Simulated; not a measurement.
Polarisabilities and homonuclear dispersion coefficients (atomic units). All-electron calculation, non-relativistic Kohn-Sham, LDA (Slater exchange, Perdew-Wang correlation), spin-polarised, spherical densities, point nucleus; open shells are filled with parallel spins first (spin-orbit coupling, left out, can overturn this in heavy ions). Program: a radial shooting solver on a logarithmic mesh with Libxc functionals. Response by self-consistent Sternheimer equations with the Hartree and adiabatic LDA kernel. For heavy and open-shell atoms this level of theory can miss by tens of per cent. "Uncoupled" leaves out the induced potential. Quadrupole and octupole values are given only where no p, d or f shell is open. The Sternheimer factor gamma scales a distant field gradient at the nucleus by 1 - gamma.

[
 {"species": "Ra+", "configuration": "[Rn] 7s1", "alpha1 (bohr^3)": "156.2", "alpha1, uncoupled": "212.2", "alpha2 (bohr^5)": "-", "alpha3 (bohr^7)": "-", "C6": "1903", "C8": "-", "Sternheimer gamma": "-", "recommended alpha1": "-"},
 {"species": "Rb+", "configuration": "[Kr]", "alpha1 (bohr^3)": "9.514", "alpha1, uncoupled": "14.98", "alpha2 (bohr^5)": "39.43", "alpha3 (bohr^7)": "343.4", "C6": "58.02", "C8": "1315", "Sternheimer gamma": "-53.8", "recommended alpha1": "-"},
 {"species": "P2+", "configuration": "[Ne] 3s2 3p1", "alpha1 (bohr^3)": "9.098", "alpha1, uncoupled": "15.42", "alpha2 (bohr^5)": "-", "alpha3 (bohr^7)": "-", "C6": "32.52", "C8": "-", "Sternheimer gamma": "-", "recommended alpha1": "-"},
 {"species": "Ir3+", "configuration": "[Xe] 4f14 5d6", "alpha1 (bohr^3)": "6.164", "alpha1, uncoupled": "9.229", "alpha2 (bohr^5)": "-", "alpha3 (bohr^7)": "-", "C6": "34.97", "C8": "-", "Sternheimer gamma": "-", "recommended alpha1": "-"},
 {"species": "N", "configuration": "[He] 2s2 2p3", "alpha1 (bohr^3)": "8.192", "alpha1, uncoupled": "10.18", "alpha2 (bohr^5)": "-", "alpha3 (bohr^7)": "-", "C6": "28.01", "C8": "-", "Sternheimer gamma": "-", "recommended alpha1": "7.4 +/- 0.2"}
]

Recommended values: Schwerdtfeger and Nagle, table of static dipole polarisabilities (2023 update), measured or computed.

Beside tabulated values, note that relativity, absent from the non-relativistic runs, is large for the heavy elements.

Timing: 5 timed runs behind this needed 0.18 to 1.7 s of wall time each (median 0.64 s), on one thread (processor not recorded).
